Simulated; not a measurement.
# What each rung costs, and what it gives

Saddle point of CH$_{10}$AlNSi, singlet (CH₆AlN ([CH3][AlH][NH2]) + SiH₄ → CH₈AlNSi ([CH3][Al]([NH2])[SiH3]) + H₂; bonds formed: Al1–Si6, H2–H5; bonds broken: Al1–H2, H5–Si6), PBE0-D4/def2-TZVP structure:

Al1  (-0.288, 0.307, 0.559)
H2  (-1.672, 0.938, -0.262)
C3  (1.160, 1.605, 0.535)
N4  (-0.857, -0.797, 1.830)
H5  (-1.164, 0.220, -0.889)
Si6  (0.008, -1.093, -1.663)
H7  (1.207, 2.130, -0.422)
H8  (2.127, 1.122, 0.700)
H9  (1.025, 2.348, 1.326)
H10  (-1.791, -0.803, 2.204)
H11  (-0.356, -1.612, 2.141)
H12  (-1.069, -2.018, -2.116)
H13  (1.096, -1.944, -1.086)
H14  (0.574, -0.403, -2.856)
(Å)

Barriers are electronic and count from the start structure reached by relaxing down the imaginary mode.

Program: an electronic-structure code. Basis: as named in each row. Cores are frozen in the correlated methods. B3LYP uses VWN-RPA correlation. Extrapolation: Hartree–Fock as exp(−7.88 √X), correlation as X^−2.97.

Times are rough, for one single point on 8 threads of a shared host (AMD EPYC 7R43).

The estimate by CCSD(T) at an estimated basis limit (MP2 extrapolated from triple and quadruple zeta, plus CCSD(T) − MP2 in triple zeta) is 1.660 eV.

```csv
method,basis,time (s),barrier (eV),method less estimate
HF,STO-3G,under 1,3.573,1.913
PBE-D4,STO-3G,under 1,2.194,0.534
SPW92,def2-SVP,under 1,1.002,-0.658
B3LYP-D4,6-31G,under 1,1.723,0.064
PBE-D4,def2-SVP,under 1,1.212,-0.447
PBE0-D4,def2-SVP,1,1.388,-0.272
SPW92,def2-TZVPP,1,1.019,-0.641
PBE-D4,def2-TZVPP,2,1.205,-0.455
BLYP-D4,def2-TZVPP,2,1.453,-0.206
BHLYP-D4,def2-TZVPP,2,1.797,0.137
B3LYP-D4,def2-TZVPP,3,1.570,-0.090
PBE0-D4,def2-TZVPP,3,1.376,-0.284
CAM-B3LYP-D4,def2-TZVPP,3,1.679,0.019
wB97M-V,def2-SVP,3,1.670,0.011
r2SCAN-D4,def2-TZVPP,4,1.337,-0.322
CCSD(T),def2-SVP,4,1.804,0.144
r2SCAN0-D4,def2-TZVPP,4,1.474,-0.185
B2PLYP,def2-TZVPP,6,1.657,-0.003
PBE-QIDH,def2-TZVPP,6,1.584,-0.076
RPA on PBE,def2-TZVPP,6,1.704,0.045
wB97X-V,def2-TZVPP,6,1.683,0.023
wB97M-V,def2-TZVPP,6,1.687,0.027
B97M-V,def2-TZVPP,7,1.458,-0.202
MP2,def2-QZVPP,20,1.697,0.037
CCSD(T),def2-TZVPP,98,1.693,0.034
```

All methods are single points on the PBE0-D4 structures.

The T1 diagnostic stays at or below 0.013.

Labels in which every atom is bracketed show which atoms are joined, not bond orders.
